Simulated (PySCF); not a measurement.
C5H5BO, SMILES C#CB(C#C)OC. Atoms are numbered in the order given.

```xyz
12

B     -0.0967     0.1929     0.0000
C     -0.1813     1.7253     0.0000
C     -0.2108     2.9423     0.0000
H     -0.2443     4.0162     0.0000
C      1.2824    -0.4937     0.0000
C      2.3816    -1.0180     0.0000
H      3.3549    -1.4736     0.0000
O     -1.2511    -0.5068     0.0000
C     -1.3467    -1.9190     0.0000
H     -1.9066    -2.2371     0.8932
H     -1.9066    -2.2371    -0.8932
H     -0.3559    -2.3994     0.0000
```
Charge 0, spin multiplicity 1.

Geometry optimised at B3LYP-D3(BJ)/def2-SVP. The values are those of a single conformer.

The numbers are results of PBE0/def2-TZVP run with PySCF, not measurements.

ESP charges are fitted to the potential on shells at 1.4 to 2.0 van der Waals radii. Atomic charges (e):

```csv
atom,meta-Löwdin,ESP fit,IAO,Mulliken
B1,0.27,0.74,(withheld),0.24
C2,-0.11,-0.38,(withheld),0.00
C3,-0.15,-0.22,-0.18,-0.28
H4,0.18,0.28,0.21,0.18
C5,-0.13,-0.18,(withheld),-0.05
C6,-0.16,-0.36,-0.18,-0.26
H7,0.18,0.31,0.21,0.18
O8,-0.33,-0.33,(withheld),-0.19
C9,-0.12,-0.27,-0.21,-0.21
H10,0.13,0.15,0.16,0.14
H11,0.13,0.15,0.16,0.14
H12,0.12,0.11,0.14,0.13
```

**Question.** Complete the blanks. (Estimate from the structure and the level; the computed values follow.)

**Answer.** 
- B1, IAO: 0.34
- C2, IAO: -0.14
- C5, IAO: -0.16
- O8, IAO: -0.35

**Question.** Give the Mayer and Wiberg (Löwdin basis) orders of the bonds. (The exact figures need the calculation; the answer reports its results.)

**Answer.** 
| bond | Mayer | Wiberg |
|---|---|---|
| B1–C2 | 1.05 | 1.19 |
| C2–C3 | 2.81 | 2.87 |
| C3–H4 | 0.98 | 0.92 |
| B1–C5 | 1.04 | 1.17 |
| C5–C6 | 2.80 | 2.87 |
| C6–H7 | 0.98 | 0.92 |
| B1–O8 | 1.38 | 1.87 |
| O8–C9 | 0.91 | 1.38 |
| C9–H10 | 0.97 | 0.93 |
| C9–H11 | 0.97 | 0.93 |
| C9–H12 | 0.96 | 0.91 |
